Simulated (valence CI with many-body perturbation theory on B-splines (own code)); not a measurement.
# E1 line list for Db71+

Level of theory: valence CI with perturbative core correlation (CI+MBPT): six valence electrons over a frozen Dirac-Fock core [Ar] 3d10, radial functions for each j: 9 s, 9 p, 8 d, 6 f, 3 g, 1 h, with the one-electron correlation potential Σ1 (screened to all orders), the two-electron term Σ2, the three-electron term Σ3, Breit, model QED; selected single and double excitations, second order for the rest, scaled by the run's own slope (own B-spline code, finite nucleus).

The last digits are not significant, and no measured levels were compared; by estimate large intervals hold to a few tenths of a per cent, small ones and those within an open d or f shell to about a per cent. Among the levels kept, up to 690 cm⁻¹ of a level comes from second order outside the variational space, and about a tenth of that is noise between levels of different J, which matters for small intervals.

Lines 1 to 50 of 154 in falling wavelength, among levels below 951.22 eV, chosen from the strongest by gf and those to the six lowest levels. Wavelengths and rates use the calculated energies. Electric multipoles are in the length gauge with retardation, E1 and E2 with the static RPA response of the core. Weak lines are less certain than strong ones. Lines between different terms over intervals too small for the method are left out, as are lines whose strength nearly cancels. The highest levels of a list are the least certain.

Levels are named by their leading jj configuration (3d3/2^4 stands for four electrons in 3d with j = 3/2), which in mixed levels can hold well under half, so a name can repeat and another be missing. Letters in brackets count levels of one name in rising energy.

```csv
λ vac (Å),Upper,Lower,A (s⁻¹),S (a.u.)
135.2,(4s 4p1/2^2 4p3/2^3) J=2,(4s^2 4p1/2^2 4p3/2 4f7/2) J=3,6.16e+06,3.76e-05
103.0,(4s^2 4p1/2^2 4d3/2^2) J=2,(4s^2 4p1/2^2 4p3/2 4d5/2) J=1,2.12e+07,5.71e-05
97.76,(4s 4p1/2^2 4p3/2^3) J=2,(4s^2 4p1/2^2 4p3/2 4f5/2) J=1,2.62e+07,6.03e-05
97.53,(4s^2 4p1/2^2 4d3/2^2) J=2,(4s^2 4p1/2^2 4p3/2 4d5/2) J=3,2.97e+07,6.79e-05
96.06,(4s 4p1/2^2 4p3/2^3) J=2,(4s^2 4p1/2^2 4p3/2 4f5/2) J=2,1.55e+08,3.38e-04
91.86,(4s 4p1/2^2 4p3/2^3) J=2,(4s^2 4p1/2^2 4p3/2 4f5/2) J=3,4.64e+06,8.87e-06
86.61,(4s^2 4p1/2^2 4d3/2^2) J=2,(4s^2 4p1/2^2 4p3/2 4d5/2) J=2,5.14e+06,8.24e-06
84.30,(4s 4p1/2^2 4p3/2^3) J=1,(4s^2 4p1/2^2 4p3/2 4f5/2) J=1,5.78e+07,5.13e-05
83.03,(4s 4p1/2^2 4p3/2^3) J=1,(4s^2 4p1/2^2 4p3/2 4f5/2) J=2,6.07e+08,5.14e-04
79.81,(4s 4p1/2^2 4p3/2^3) J=2,(4s^2 4p1/2^2 4d3/2 4d5/2) J=2,3.07e+07,3.85e-05
74.78,(4s^2 4p1/2 4p3/2^2 4d3/2) J=2 [b],(4s^2 4p1/2^2 4p3/2 4f7/2) J=2,6.33e+06,6.53e-06
70.61,(4s 4p1/2^2 4p3/2^3) J=1,(4s^2 4p1/2^2 4d3/2 4d5/2) J=2,1.43e+08,7.44e-05
64.67,(4s 4p1/2^2 4p3/2^3) J=2,(4s^2 4p1/2 4p3/2^3) J=2,3.29e+10,2.20e-02
64.66,(4s^2 4p1/2 4p3/2^2 4d3/2) J=2 [a],(4s^2 4p1/2^2 4p3/2 4f5/2) J=1,1.25e+08,8.35e-05
64.65,(4s^2 4p1/2 4p3/2^2 4d3/2) J=3 [a],(4s^2 4p1/2^2 4p3/2 4f5/2) J=4,1.47e+07,1.38e-05
64.51,(4s^2 4p1/2 4p3/2^2 4d3/2) J=1 [a],(4s^2 4p1/2^2 4p3/2 4f5/2) J=1,1.99e+07,7.90e-06
63.91,(4s^2 4p1/2 4p3/2^2 4d3/2) J=2 [a],(4s^2 4p1/2^2 4p3/2 4f5/2) J=2,7.98e+07,5.14e-05
63.76,(4s^2 4p1/2 4p3/2^2 4d3/2) J=1 [a],(4s^2 4p1/2^2 4p3/2 4f5/2) J=2,2.04e+08,7.81e-05
62.96,(4s^2 4p1/2 4p3/2^2 4d3/2) J=4,(4s^2 4p1/2^2 4p3/2 4f5/2) J=4,3.41e+08,3.78e-04
62.68,(4s 4p1/2^2 4p3/2^3) J=2,(4s^2 4p1/2 4p3/2^3) J=1,4.29e+10,2.61e-02
62.02,(4s^2 4p1/2 4p3/2^2 4d3/2) J=2 [a],(4s^2 4p1/2^2 4p3/2 4f5/2) J=3,2.59e+07,1.53e-05
61.88,(4s^2 4p1/2 4p3/2^2 4d3/2) J=3 [a],(4s^2 4p1/2^2 4p3/2 4f5/2) J=2,3.26e+08,2.67e-04
58.65,(4s^2 4p1/2 4p3/2^2 4d3/2) J=4,(4s^2 4p1/2^2 4p3/2 4f5/2) J=3,5.79e+08,5.19e-04
58.49,(4s 4p1/2^2 4p3/2^3) J=1,(4s^2 4p1/2 4p3/2^3) J=2,1.04e+11,3.08e-02
58.05,(4s^2 4p1/2 4p3/2^2 4d3/2) J=2 [b],(4s^2 4p1/2^2 4p3/2 4f5/2) J=1,2.14e+08,1.03e-04
57.45,(4s^2 4p1/2 4p3/2^2 4d3/2) J=2 [b],(4s^2 4p1/2^2 4p3/2 4f5/2) J=2,3.58e+08,1.67e-04
56.86,(4s 4p1/2^2 4p3/2^3) J=1,(4s^2 4p1/2 4p3/2^3) J=1,2.14e+10,5.82e-03
56.29,(4s^2 4p1/2 4p3/2^2 4d3/2) J=2 [a],(4s^2 4p1/2^2 4d3/2 4d5/2) J=2,2.65e+07,1.17e-05
56.17,(4s^2 4p1/2 4p3/2^2 4d3/2) J=1 [a],(4s^2 4p1/2^2 4d3/2 4d5/2) J=2,8.14e+07,2.14e-05
55.92,(4s^2 4p1/2 4p3/2^2 4d3/2) J=2 [b],(4s^2 4p1/2^2 4p3/2 4f5/2) J=3,1.92e+07,8.27e-06
54.71,(4s^2 4p1/2 4p3/2^2 4d3/2) J=3 [a],(4s^2 4p1/2^2 4d3/2 4d5/2) J=2,5.38e+07,3.04e-05
53.99,(4s^2 4p1/2 4p3/2^2 4d3/2) J=2 [c],(4s^2 4p1/2^2 4p3/2 4f5/2) J=1,3.67e+08,1.43e-04
53.46,(4s^2 4p1/2 4p3/2^2 4d3/2) J=2 [c],(4s^2 4p1/2^2 4p3/2 4f5/2) J=2,1.88e+07,7.07e-06
52.80,(4s^2 4p1/2 4p3/2^2 4d3/2) J=3 [b],(4s^2 4p1/2^2 4p3/2 4f5/2) J=3,1.84e+08,9.33e-05
52.73,(4s^2 4p1/2 4p3/2^2 4d3/2) J=1 [b],(4s^2 4p1/2^2 4p3/2 4f5/2) J=2,6.55e+07,1.42e-05
52.61,(4s^2 4p1/2 4p3/2^2 4d3/2) J=4,(4s^2 4p1/2^2 4d3/2 4d5/2) J=4,1.58e+08,1.02e-04
52.14,(4s^2 4p1/2 4p3/2^2 4d3/2) J=2 [c],(4s^2 4p1/2^2 4p3/2 4f5/2) J=3,2.21e+08,7.73e-05
51.92,(4s^2 4p1/2 4p3/2^2 4d3/2) J=4,(4s^2 4p1/2^2 4d3/2 4d5/2) J=3,7.50e+07,4.66e-05
51.21,(4s^2 4p1/2 4p3/2^2 4d3/2) J=2 [b],(4s^2 4p1/2^2 4d3/2 4d5/2) J=2,3.55e+07,1.18e-05
48.58,(4s^2 4p1/2 4p3/2^2 4d3/2) J=3 [b],(4s^2 4p1/2^2 4d3/2 4d5/2) J=2,1.52e+07,6.04e-06
48.31,(4s^2 4p1/2 4p3/2^2 4d3/2) J=2 [a],(4s^2 4p1/2 4p3/2^3) J=2,1.37e+10,3.81e-03
48.27,(4s^2 4p1/2^2 4d3/2 4d5/2) J=3,(4s^2 4p1/2^2 4p3/2 4d5/2) J=3,9.33e+09,3.63e-03
48.23,(4s^2 4p1/2 4p3/2^2 4d3/2) J=1 [a],(4s^2 4p1/2 4p3/2^3) J=2,4.54e+10,7.53e-03
48.21,(4s^2 4p1/2^2 4d3/2 4d5/2) J=2,(4s^2 4p1/2^2 4p3/2 4d5/2) J=1,1.48e+10,4.09e-03
47.69,(4s^2 4p1/2^2 4d3/2 4d5/2) J=4,(4s^2 4p1/2^2 4p3/2 4d5/2) J=3,5.78e+09,2.78e-03
47.34,(4s^2 4p1/2^2 4d3/2 4d5/2) J=1,(4s^2 4p1/2^2 4p3/2 4d5/2) J=1,1.40e+10,2.20e-03
47.27,(4s^2 4p1/2^2 4p3/2 4d3/2) J=1,(4s^2 4p1/2^2 4p3/2^2) J=0,3.04e+10,4.75e-03
47.19,(4s^2 4p1/2 4p3/2^2 4d3/2) J=2 [a],(4s^2 4p1/2 4p3/2^3) J=1,5.46e+09,1.42e-03
47.14,(4s^2 4p1/2 4p3/2^2 4d3/2) J=3 [a],(4s^2 4p1/2 4p3/2^3) J=2,1.91e+10,6.91e-03
47.11,(4s^2 4p1/2 4p3/2^2 4d3/2) J=1 [a],(4s^2 4p1/2 4p3/2^3) J=1,1.15e+10,1.78e-03
```

Time and hardware: the calculation behind this needed 11 min of wall time on one thread of Intel Xeon at 2.3 GHz. The host was shared with other jobs, which can slow a run.
